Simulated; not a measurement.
Values are calculated unless marked as measured or tabulated.
Correlation energies from several functionals, in hartree. Species: Am2+ [Rn] 5f7; Ra [Rn] 7s2; Yb [Xe] 4f14 6s2; B+ [He] 2s2. Code: a radial shooting solver on a logarithmic mesh with Libxc functionals. Model: non-relativistic Kohn-Sham, PBE, spin-polarised, spherical densities, point nucleus. Every spin shell is full or empty, so the densities are truly spherical. Functionals are evaluated on that one density, not self-consistently.

functional	Am2+	Ra	Yb	B+
PW92	-9.9571	-9.1827	-7.1096	-0.25217
VWN5	-9.9966	-9.2186	-7.1392	-0.25314
PZ	-9.9609	-9.1939	-7.1132	-0.25197
PBE	-5.9408	-5.4274	-4.1272	-0.091891
PBEsol	-6.6259	-6.0715	-4.6353	-0.11270
LYP	-5.1168	-4.7557	-3.7358	-0.10693
P86	-6.6562	-6.1086	-4.6532	-0.10104
PW91	-6.3633	-5.8198	-4.4351	-0.10277
AM05	-9.4194	-8.6623	-6.6764	-0.22108
OP (B88)	-5.0377	-4.6606	-3.6472	-0.11254
TPSS	-5.9378	-5.4257	-4.1278	-0.093528
revTPSS	-5.9815	-5.4736	-4.1678	-0.098799
SCAN	-5.9934	-5.4679	-4.1972	-0.091128
B95	-7.4249	-6.7584	-5.1153	-0.10625

Run times: 4 timed runs behind this took 0.06 to 0.24 s of wall time each, on one thread (processor not recorded).
